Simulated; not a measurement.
Ionisation ladder of thallium, from Tl X to Tl XXI. Each ion is in the ground configuration listed by NIST, and IE = E(next ion) - E(this ion). Calculated with a radial shooting solver on a logarithmic mesh with Libxc functionals: scalar-relativistic Kohn-Sham, PBE, spin-polarised, spherical densities, finite nucleus; open shells are filled with parallel spins first (spin-orbit coupling, left out, can overturn this in heavy ions); Fermi nuclear charge, rms radius 5.4759 fm.

| species | configuration | E (hartree) | IE, Delta-SCF (eV) | IE, NIST (eV) | kind | error (eV) |
|---|---|---|---|---|---|---|
| Tl X | [Xe] 4f14 5d4 | -20218.2054 | 158.26 | 158 | theory | +0.3 |
| Tl XI | [Xe] 4f14 5d3 | -20212.3896 | 177.55 | 177 | theory | +0.6 |
| Tl XII | [Xe] 4f14 5d2 | -20205.8647 | 197.26 | 198 | theory | -0.7 |
| Tl XIII | [Xe] 4f14 5d1 | -20198.6154 | 217.33 | 218 | semi-emp. | -1.0 |
| Tl XIV | [Xe] 4f14 | -20190.6287 | 313.03 | 307 | semi-emp. | +6.1 |
| Tl XV | [Kr] 4d10 4f14 5s2 5p5 | -20179.1251 | 336.52 | 340 | theory | -3.5 |
| Tl XVI | [Kr] 4d10 4f14 5s2 5p4 | -20166.7583 | 360.12 | 366 | theory | -5.9 |
| Tl XVII | [Kr] 4d10 4f14 5s2 5p3 | -20153.5240 | 389.86 | 392 | theory | -2.1 |
| Tl XVIII | [Kr] 4d10 4f14 5s2 5p2 | -20139.1970 | 414.51 | 439 | theory | -24.5 |
| Tl XIX | [Kr] 4d10 4f14 5s2 5p1 | -20123.9642 | 439.23 | 467 | theory | -27.8 |
| Tl XX | [Kr] 4d10 4f14 5s2 | -20107.8227 | 556.91 | 520 | theory | +36.9 |
| Tl XXI | [Kr] 4d10 4f13 5s2 | -20087.3566 | 565.23 | 570 | theory | -4.8 |

Reference values: NIST Atomic Spectra Database (exp. = measured, semi-emp. = semi-empirical, theory = theoretical value adopted there). Errors are taken from the NIST values before rounding. The ionisation energy per charge of the ion left behind rises most, in proportion, at Tl XIV ([Xe] 4f14), from 16.718 to 22.359 eV. Open shells are spherical and high-spin; term and fine-structure splittings are not resolved. Spin-orbit splitting is averaged out at the scalar-relativistic level.

Cost: 13 timed runs behind this took 0.27 to 5.3 s of wall time each (median 0.42 s), on one thread (processor not recorded).
